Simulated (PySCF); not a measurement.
**Nuclear repulsion and electron count by hand**

System: CHO₃ (SMILES O=C([O-])O), charge -1, singlet, geometry from GFN2-xTB. Level: WB97X-V/aug-cc-pVDZ (PySCF). Sums are taken with unrounded values, so a last digit can differ.

Coordinates (Å):

```
atom         x         y         z
----  --------  --------  --------
O1     1.13393  -0.59547   0.06007
C2    -0.17205   0.04625  -0.01055
O3    -0.11749   1.27347   0.03312
O4    -1.10809  -0.72897  -0.10126
H5     1.76545   0.13034   0.12785
```

Q: Work out the nuclear repulsion energy and the numbers of alpha and beta electrons.

A: In atomic units each pair adds Z_i Z_j / r_ij, with r in bohr (1 bohr = 0.529177 Å).
| pair | r (Å) | r (bohr) | Z_i Z_j | term (Eh) |
|---|---|---|---|---|
| O1-C2 | 1.4568 | 2.7530 | 48 | 17.4353 |
| O1-O3 | 2.2494 | 4.2507 | 64 | 15.0563 |
| O1-O4 | 2.2518 | 4.2552 | 64 | 15.0403 |
| O1-H5 | 0.9645 | 1.8226 | 8 | 4.3894 |
| C2-O3 | 1.2292 | 2.3229 | 48 | 20.6642 |
| C2-O4 | 1.2188 | 2.3031 | 48 | 20.8414 |
| C2-H5 | 1.9443 | 3.6741 | 6 | 1.6331 |
| O3-O4 | 2.2381 | 4.2294 | 64 | 15.1322 |
| O3-H5 | 2.2048 | 4.1665 | 8 | 1.9201 |
| O4-H5 | 3.0080 | 5.6843 | 8 | 1.4074 |
The sum is 113.5196 Eh; PySCF gives 113.5196 Eh. The atomic numbers add up to 31, so at charge -1 there are 32 electrons; multiplicity 1 means 0 unpaired, so 16 alpha and 16 beta.
